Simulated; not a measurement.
Reactions of C$_{3}$H$_{5}$FZn (`CC=[C](F)[ZnH]`).

Program: an electronic-structure code. Geometries: PBE0-D4/def2-TZVP. ΔE: electronic, gas phase. CBS: MP2 limit from def2 TZ/QZ plus the TZ coupled-cluster correction, frozen cores. This one scheme is used for every species. Double bonds are as drawn, so ΔE can hold a change between cis and trans. For Se outer-core shells are correlated without core-valence functions, which leaves a few kJ/mol of doubt a bond. Scalar relativity is left out up to krypton. One conformer a species, not always the lowest. Close contacts that the SMILES don't draw, and that count in the energies: Zn···N 2.48 Å in `NC[CH2][ZnH]`.

Problem. Order these by ΔE at CCSD(T)/CBS, lowest first. (Best estimate.)
A. `C/C=[C](/F)[ZnH]` + `CNC` → `C[N](C)[ZnH]` + `C/C=C\F`
B. `C/C=[C](/F)[ZnH]` + `N=CO` → `O/C=[N]/[ZnH]` + `C/C=C\F`
C. `C/C=[C](/F)[ZnH]` + H₂Se → `C/C=C(\F)[SeH]` + `[ZnH2]`
D. `C/C=[C](/F)[ZnH]` + CH₄ → `C/C=C(/C)F` + `[ZnH2]`
E. `C/C=[C](/F)[ZnH]` + `CCN` → `NC[CH2][ZnH]` + `C/C=C\F`
F. `C/C=[C](/F)[ZnH]` + `OCF` → `FC[O][ZnH]` + `C/C=C\F`
G. `C/C=[C](/F)[ZnH]` + `C[SiH2]N` → `C[SiH2][NH][ZnH]` + `C/C=C\F`

Solution. F (-19.0 kcal/mol), G (-13.3 kcal/mol), B (-9.8 kcal/mol), A (-5.7 kcal/mol), E (-0.4 kcal/mol), D (+4.3 kcal/mol), C (+8.6 kcal/mol).

Largest T1 diagnostic: 0.017, for `O/C=[N]/[ZnH]`.

Wall-clock times of runs on species here (3 to 12 atoms): PBE0-D4/def2-TZVP relaxation (17 runs), 0.85 s to 1.7 min each; PBE0-D4/def2-TZVP vibrational analysis (14 runs), 1.7 s to 2.6 min each. They ran on 2 to 4 threads of various AMD EPYC, Arm Neoverse and Intel Xeon processors (where recorded). Some hosts were shared, so the times are rough. The program was a development build.
